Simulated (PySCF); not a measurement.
**Computed structure and properties of [Ac(H2O)2]3+**

System: [Ac(H2O)2]3+ (singlet); start: displaced along the imaginary mode (C1). Method: PySCF 2.14.0, RKS PBE, Ac Stuttgart RSC 1997 with ECP60, O def2-SVP, H def2-SVP; non-relativistic Hamiltonian with scalar-relativistic core potentials where named; density fitting; no spin-orbit coupling.

Input of the relaxation:

```python
mol = gto.M(atom='''
Ac    -0.03104    -0.00419    -0.00000
O      0.18954     0.02534     2.47023
H      0.79129     0.57570     3.05251
H     -0.30587    -0.52145     3.14844
O      0.18962     0.02588    -2.47023
H      0.79285    -0.50991    -3.06393
H     -0.30431     0.58725    -3.13702''',
    basis={'Ac': 'Stuttgart RSC 1997', 'O': 'def2-SVP', 'H': 'def2-SVP'},
    ecp={'Ac': 'Stuttgart RSC 1997'},
    charge=3, spin=0)
mf = dft.RKS(mol, xc='PBE')
mf.grids.atom_grid = (50, 194)  # f atoms: unpruned, at least (60, 302)
mf = mf.density_fit()  # fitting sets: Ac AutoAux, O def2-universal-JKFIT, H def2-universal-JKFIT
mf.conv_tol = 1e-08; mf.max_cycle = 55
mf.kernel(dm0)  # dm0: converged density of the start geometry
# quasi-Newton relaxation in Cartesian coordinates to a largest gradient under 0.00045 Eh/bohr, steps kept in the point group
```

Run from Python with OMP_NUM_THREADS=4; the lines above give its settings. Where DIIS fails, smearing, a level shift and second-order steps follow.
It took 2.7 min on 4 threads of Arm Neoverse V2, with other jobs on the host, from the converged density of the start.

Course of the relaxation:

| step | energy above end (eV) | largest force component within the symmetry (eV/Å) |
| --- | --- | --- |
| 0 | 0.1509 | 0.083 |
| 1 | 0.1498 | 0.033 |
| 2 | 0.1493 | 0.080 |
| 3 | 0.1484 | 0.076 |
| 4 | 0.1477 | 0.061 |
| 5 | 0.1467 | 0.074 |
| 6 | 0.1454 | 0.091 |
| 7 | 0.1433 | 0.172 |
| 32 | 0.0010 | 0.028 |
| 33 | 0.0007 | 0.035 |
| 34 | 0.0004 | 0.042 |
| 35 | 0.0003 | 0.048 |
| 36 | 0.0001 | 0.025 |
| 37 | 0.0000 | 0.015 |
(The steps between are left out.)

Relaxed geometry (C1):

```xyz
7

Ac   -1.2374   -0.2409   -0.0077
O     0.1848   -0.0262    1.9649
H     1.0925    0.3830    2.0546
H    -0.0112   -0.3198    2.9013
O     0.1941    0.0798   -1.9630
H     1.0873   -0.3207   -2.1674
H     0.0119    0.6234   -2.7827
```

```
     contact      Å
Ac1–O2 (H2O)  2.441
Ac1–O5 (H2O)  2.444
```

On the finer grid (75, 302):

- HOMO: -23.52 eV
- LUMO: -17.62 eV
- Dipole about the centre of mass: 4.05 D
- Set of Mulliken populations of Ac1 outside the core potential: s 4.09, p 12.06, d 10.47, f 0.18
- D3(BJ) dispersion energy (not in the energies): -0.111 eV

```
atom  Mulliken (e)  Löwdin (e)  spin (e)
 Ac1          2.20        1.95      0.00
  O2         -0.27        0.08      0.00
  H3          0.34        0.22      0.00
  H4          0.34        0.22      0.00
  O5         -0.27        0.08      0.00
  H6          0.34        0.22      0.00
  H7          0.34        0.22      0.00
```

On the grid (50, 194), as all that follows. Harmonic modes: a minimum within the noise of the softest modes; lowest 21 cm⁻¹ (negative: unstable), highest 3450 cm⁻¹, zero-point energy 1.271 eV.

Taking off one H2O (charge 0, singlet; the rest: singlet) in vacuum, both parts rigid, costs 3.78 eV; the small basis without counterpoise inflates it. Parting with an electron moved from the ligand to the metal can be far cheaper, even downhill.

Rigid scan of H2O along the line from its metal:

(distance to O2 (Å), energy (eV)): (2.14, 0.611), (2.24, 0.235), (2.34, 0.051), (2.44, 0.000), (2.54, 0.038), (2.64, 0.133), (2.84, 0.415)

One start shape was tried, so this needn't be the lowest isomer.
